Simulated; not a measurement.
Values are calculated unless marked as measured or tabulated.
The radium ion Ra29+, configuration [Kr] 4d10 4f13 (the NIST ground configuration).

Code: a radial shooting solver on a logarithmic mesh with Libxc functionals. Model: Dirac Kohn-Sham, PBE, spin-unpolarised, spherical densities, finite nucleus; open shells fill j = l - 1/2 first; Fermi nuclear charge, rms radius 5.7211 fm.

Energy parts (hartree):
part                       energy
total                 -24654.5884
kinetic                29549.4595
electron-nucleus      -61191.9278
Hartree                 7397.4757
exchange-correlation    -409.5957

Orbitals (lengths in bohr, moments of r in powers of bohr; <r^-3> diverges for s and p1/2; r(max) is where P^2 peaks):
\begin{tabular}{lrrrrrr}
orbital & occ. & eigenvalue (hartree) & r(max) & <r^4> & <r^-3> & <r> \\ \hline
1s1/2 & 2 & -3849.962 & 0.008784 & 2.477e-07 & - & 0.01457 \\
2s1/2 & 2 & -732.1545 & 0.05189 & 0.00003431 & - & 0.06044 \\
2p1/2 & 2 & -706.7478 & 0.03742 & 0.00001984 & - & 0.04919 \\
2p3/2 & 4 & -593.6324 & 0.04584 & 0.00003500 & 30120 & 0.05887 \\
3s1/2 & 2 & -204.1523 & 0.1461 & 0.001218 & - & 0.1570 \\
3p1/2 & 2 & -192.5126 & 0.1355 & 0.001039 & - & 0.1477 \\
3p3/2 & 4 & -166.6737 & 0.1523 & 0.001572 & 7356 & 0.1652 \\
3d3/2 & 4 & -147.7857 & 0.1175 & 0.001004 & 1304 & 0.1427 \\
3d5/2 & 6 & -142.4125 & 0.1220 & 0.001133 & 1029 & 0.1479 \\
4s1/2 & 2 & -71.77338 & 0.3246 & 0.02419 & - & 0.3397 \\
4p1/2 & 2 & -66.55740 & 0.3207 & 0.02463 & - & 0.3382 \\
4p3/2 & 4 & -59.76517 & 0.3528 & 0.03526 & 1962 & 0.3713 \\
4d3/2 & 4 & -51.31153 & 0.3405 & 0.03645 & 326.8 & 0.3673 \\
4d5/2 & 6 & -50.01657 & 0.3497 & 0.04017 & 252.4 & 0.3770 \\
4f5/2 & 6 & -38.97692 & 0.2977 & 0.03925 & 62.39 & 0.3622 \\
4f7/2 & 7 & -38.63666 & 0.3016 & 0.04096 & 58.91 & 0.3667 \\
\end{tabular}

The highest occupied level is 4f7/2 at -1051.4 eV. For comparison, the ionisation energy in NIST's Atomic Spectra Database is 1040 eV (theoretical). In exact Kohn-Sham theory the highest level is minus the ionisation energy, but local and semilocal functionals leave it too shallow, through self-interaction and a potential that decays too fast; potentials with the right tail come closer. The density falls to 0.001 e/bohr^3 at r = 1.19 bohr. Summed over all electrons, <r^2> = 5.262 bohr^2, which gives a Langevin (diamagnetic) susceptibility term of -4.17 x 10^-6 cm^3/mol.

Beside tabulated values, note that spin-unpolarised runs miss the spin-polarisation part of the exchange energy of open shells.

Time and hardware: the calculation behind this took 0.13 s of wall time on one thread (processor not recorded).
